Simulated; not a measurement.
Cd, configuration [Kr] 4d9 5s2 5d1 (not the ground configuration). All-electron calculation, scalar-relativistic Kohn-Sham, PBE, spin-unpolarised, spherical densities, point nucleus. Program: a radial shooting solver on a logarithmic mesh with Libxc functionals.

Normalised radial functions P(r) = r R(r), r in bohr:

r              4p
0.00123    0.0012
0.001456   0.0016
0.001708   0.0022
0.002021   0.0029
0.002371   0.0039
0.002805   0.0052
0.003292   0.0069
0.003894   0.0093
0.004569   0.0123
0.005405   0.0165
0.006343   0.0219
0.007503   0.0292
0.008805   0.0384
0.01042    0.0509
0.01222    0.0661
0.01446    0.0864
0.01697    0.1105
0.02007    0.1415
0.02356    0.1768
0.02786    0.2197
0.0327     0.2651
0.03868    0.3150
0.04539    0.3605
0.0537     0.3994
0.06301    0.4195
0.07454    0.4118
0.08748    0.3660
0.1035     0.2684
0.1214     0.1256
0.1436    -0.0690
0.1686    -0.2758
0.1994    -0.4775
0.234     -0.6091
0.2768    -0.6345
0.3249    -0.5191
0.3843    -0.2488
0.451      0.1154
0.5335     0.5355
0.626      0.8856
0.7405     1.1191
0.869      1.1725
1.028      1.0623
1.206      0.8526
1.427      0.5964
1.675      0.3757
1.981      0.2021
2.325      0.0973
2.75       0.0382
3.227      0.0131
3.818      0.0034
4.48       0.0007
5.3        0.0001
6.219      0.0000
7.357      0.0000
8.633      0.0000
10.21      0.0000
11.98      0.0000
14.18      0.0000
16.64      0.0000
19.68      0.0000
23.09      0.0000
27.32      0.0000
32.06      0.0000

4p: eigenvalue -77.337 eV, 2 radial nodes at r = 0.136, 0.430 bohr, <r> = 0.954 bohr, 90 % of the charge inside 1.41 bohr.

Run time: the calculation behind this took 0.17 s of wall time on one thread (processor not recorded).
